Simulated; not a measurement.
Q: These are the eigenvalues of the occupied orbitals of an atom or ion with whole-number occupations (hartree). Method: Dirac Kohn-Sham, Wu-Cohen GGA, spin-unpolarised, spherical densities, finite nucleus; Fermi nuclear charge, rms radius of each element as measured or else 0.836 A^(1/3) + 0.57 fm; computed with a radial shooting solver on a logarithmic mesh with Libxc functionals.

1s1/2: -4839.997
2s1/2: -922.9964
2p1/2: -892.9885
2p3/2: -709.3750
3s1/2: -237.2547
3p1/2: -223.2672
3p3/2: -180.3766
3d3/2: -158.1383
3d5/2: -149.7090
4s1/2: -62.62096
4p1/2: -56.15448
4p3/2: -44.67490
4d3/2: -34.37899
4d5/2: -32.30834
4f5/2: -18.74556
4f7/2: -18.18223
5s1/2: -14.57877
5p1/2: -11.95575
5p3/2: -9.06510
5d3/2: -5.20961
5d5/2: -4.77960
6s1/2: -2.50337
6p1/2: -1.73551
6p3/2: -1.28727
5f5/2: -0.67206
5f7/2: -0.61803

Which element is it, and in what charge state? The configuration may be excited. Open shells, if any, are shared by 2j + 1.

A: Z = 97, berkelium, charge +2: Bk2+ in [Rn] 5f9. The list shows which subshells hold electrons but not how many an open one holds; the 1s level, -4840 hartree, gives Z - s = 98.4 by -(Z - s)^2/2, which with screening and relativity narrows Z to a few neighbours, and the depths of the outer levels then fix element, charge and occupations together.

Run time: the run behind this needed 0.26 s of wall time on one thread of Arm Neoverse N1. The host was shared with other jobs, which can slow a run.
